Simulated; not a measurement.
Si4C6 (the lowest singlet isomer of a short search). Total charge 0; singlet. Geometry PBE-D4/def2-SVP, basis def2-TZVP.

Cartesian coordinates in Å:
```
Si 2.349 -2.089 -0.725
Si -0.248 -1.054 3.049
Si -1.094 0.453 1.487
Si -1.934 2.543 -1.339
C -1.353 1.401 -0.083
C 0.367 0.296 -1.502
C 1.094 -1.223 0.249
C 1.166 -0.690 -1.125
C 0.243 -0.815 1.305
C -0.590 1.178 -1.315
```

| run | HOMO (eV) | LUMO (eV) |
| --- | --- | --- |
| A | -5.30 | -3.76 |
| B | -7.88 | -0.97 |
| C | -5.15 | -3.81 |
| D | -5.84 | -3.02 |
| E | -4.88 | -3.54 |
| F | -6.69 | -1.85 |

LC-ωPBE has ω = 0.4 bohr⁻¹. The structure comes from a short search, and lower isomers may exist.

The runs used BLYP, CAM-B3LYP, LC-ωPBE, PBE, PBE0, r2SCAN. Estimate which is which.

A r2SCAN (0 % exact exchange); B LC-ωPBE (range-separated); C PBE (0 % exact exchange); D PBE0 (25 % exact exchange); E BLYP (0 % exact exchange); F CAM-B3LYP (range-separated). Exact exchange lowers occupied and raises empty levels; among semilocal functionals meta-GGAs tend to open the gap a little, and such runs are hard to tell apart. The gap grows from 1.33 eV (BLYP) to 6.91 eV (LC-ωPBE). The restricted singlet is unstable towards broken spin symmetry in Hartree–Fock (as tested in another run); at r2SCAN-D4/def2-TZVP, LC-ωPBE/def2-TZVP, PBE0-D4/def2-TZVP, BLYP-D4/def2-TZVP and others this wasn't settled.

Run times: 6 timed runs behind this (inputs of 10 atoms) took 4.8 to 17 s of wall time each (median 10 s), on 4 threads of Arm Neoverse V2. Among them: BLYP-D4/def2-TZVP single point, 4.8 s; PBE-D4/def2-TZVP single point, 4.8 s; LC-wPBE/def2-TZVP single point, 7 s; PBE0-D4/def2-TZVP single point, 15 s; r2SCAN-D4/def2-TZVP single point, 17 s. Each time covers all that its run computed. The hosts were shared, and the program was a development build.
